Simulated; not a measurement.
Basis-set extrapolation for C2H6O4Si, SMILES `C=CO[Si](O)(O)O` (PBE0-D4/def2-TZVP geometry, frozen core). Multiplicity 1, RHF reference.

```csv
,def2-TZVPP,def2-QZVPP
HF,-667.999565,-668.027685
MP2 correlation,-1.383199,-1.492394
CCSD(T) correlation,-1.463098,not run
```

Energies in hartree. Use E(X) = E(∞) + A·exp(−7.88·√X) for Hartree–Fock and E(X) = E(∞) + B·X^(−2.97) for correlation, with X = 3 and 4, and add CCSD(T) minus MP2 of the smaller set to the MP2 limit.

**Question.** What is the CCSD(T) energy at the basis-set limit?

**Answer.** HF limit: -668.027685 + (-0.028120) × 0.13774 = -668.03156. MP2 limit: -1.492394 + (-0.109195) × 0.74074 = -1.57328. Higher-order term: -1.463098 − (-1.383199) = -0.07990. Total: -669.68474 hartree, 139.4 kcal/mol below CCSD(T)/def2-TZVPP.

Wall time of a run on this molecule: PBE0-D4/def2-TZVP relaxation, 31 s. It ran on one NVIDIA H100 GPU, with 2 threads of AMD EPYC 7R13. Shared host and GPU; development build.
